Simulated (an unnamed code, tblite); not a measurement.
Species of one formula, C₂H₆F₁₂OsP₄ (singlet), each relaxed with r2SCAN-D4/def2-SVP in the unnamed code.

In the def2 sets Os takes a core potential; there is no spin–orbit coupling. The xTB rows come from tblite. B3LYP takes the VWN-RPA correlation. Correlated methods freeze 34 core orbitals; core or outer-core shells of Os are correlated, in sets that lack core-valence functions. Single mean-field runs in def2-TZVP are fitted with def2-universal-jkfit.

Other spin states weren't relaxed.

A: trans-OsMe2(PF3)4 (C₂H₆F₁₂OsP₄)

```xyz
25

C    -1.915   -0.608    1.051
C     1.914    0.631   -1.037
F     2.429    0.302    2.186
F     0.368    0.878    3.252
F     1.382    2.426    1.733
F    -1.854   -1.513   -2.405
F     0.502   -1.779   -2.716
F    -0.560    0.326   -3.224
F    -1.626    2.712    0.897
F    -2.513    1.779   -1.142
F    -0.535    3.124   -1.193
F     2.037   -2.702    0.241
F    -0.284   -3.271    0.139
F     0.661   -2.380    2.173
Os    0.000   -0.003   -0.001
P     1.007    0.885    1.799
P    -0.507   -0.748   -2.057
P    -1.130    1.902   -0.374
P     0.631   -2.067    0.617
H    -2.466    0.260    1.445
H    -1.723   -1.254    1.922
H    -2.588   -1.152    0.371
H     1.734    0.950   -2.075
H     2.646   -0.190   -1.058
H     2.391    1.492   -0.544
```

B: cis-OsMe2(PF3)4 (C₂H₆F₁₂OsP₄)

```xyz
25

C     1.4833    0.7546   -1.3254
C     0.2896   -2.0186   -0.6062
F    -3.1726   -0.3571    1.3029
F    -1.5350   -0.4700    3.0533
F    -1.8645   -2.3400    1.5965
F    -0.0481    2.6503    2.2046
F    -1.8227    2.8665    0.6038
F     0.4313    3.3638   -0.0292
F    -2.7437   -0.6865   -1.7968
F    -0.7309   -0.4609   -3.0684
F    -1.8881    1.5011   -2.3398
F     1.5815   -1.2833    2.6717
F     2.5212    0.8447    2.0378
F     2.9120   -1.0942    0.6933
Os   -0.0883    0.0629    0.0956
P    -1.6456   -0.7679    1.4923
P    -0.3756    2.2091    0.7097
P    -1.3782    0.1200   -1.7473
P     1.7031   -0.3519    1.3926
H     2.3091    1.2769   -0.8171
H     1.0905    1.4721   -2.0626
H     1.8990   -0.1069   -1.8671
H     0.6064   -2.6822    0.2135
H     1.0768   -2.0145   -1.3735
H    -0.6103   -2.4880   -1.0341
```

Q: Estimate their order by electronic energy at PBE0-D4/def2-TZVP, counted from the lowest.

A: B (0.0) < A (60.1), in kJ/mol.

Q: Do the other levels pick the same lowest one?

A: All that were run do. Energies above each level's lowest (kJ/mol):

```json
{"level": "GFN1-xTB", "A": "39.0", "B": "0.0"}
{"level": "GFN2-xTB", "A": "34.9", "B": "0.0"}
{"level": "HF/def2-SVP", "A": "54.8", "B": "0.0"}
{"level": "PBE-D4/def2-SVP", "A": "61.9", "B": "0.0"}
{"level": "PBE-D4/def2-TZVP", "A": "60.4", "B": "0.0"}
{"level": "r2SCAN-D4/def2-TZVP", "A": "61.6", "B": "0.0"}
{"level": "B3LYP-D4/def2-TZVP", "A": "59.9", "B": "0.0"}
{"level": "PBE0-D4/def2-SVP", "A": "62.6", "B": "0.0"}
{"level": "PBE0-D4/def2-TZVP", "A": "60.1", "B": "0.0"}
{"level": "RPA@PBE/def2-SVP", "A": "64.0", "B": "0.0"}
{"level": "MP2/def2-SVP", "A": "78.1", "B": "0.0"}
```
Point groups (tolerance 0.1 Å): A C2, B C2. A and B have the same bonds, so they are conformers or stereoisomers.

Timing (inputs of 25 atoms): wall time on AMD EPYC 7R13, plus one NVIDIA H100 GPU. For example: PBE-D4/def2-SVP single point in the unnamed code (2 runs), 3.1 to 6.5 s each on one NVIDIA H100 GPU, with 2 threads; PBE0-D4/def2-SVP single point in the unnamed code (2 runs), 6 to 7.5 s each on one NVIDIA H100 GPU, with 2 threads; r2SCAN-D4/def2-TZVP single point in the unnamed code (2 runs), 8 to 8.5 s each on one NVIDIA H100 GPU, with 2 threads; PBE-D4/def2-TZVP single point in the unnamed code (2 runs), 8.5 to 9 s each on one NVIDIA H100 GPU, with 2 threads; B3LYP-D4/def2-TZVP single point in the unnamed code (2 runs), 8.5 to 9.5 s each on one NVIDIA H100 GPU, with 2 threads. The times give a sense of scale, and aren't a controlled comparison. The hosts and some GPUs were shared, so the times are rough. The unnamed code was a development build.
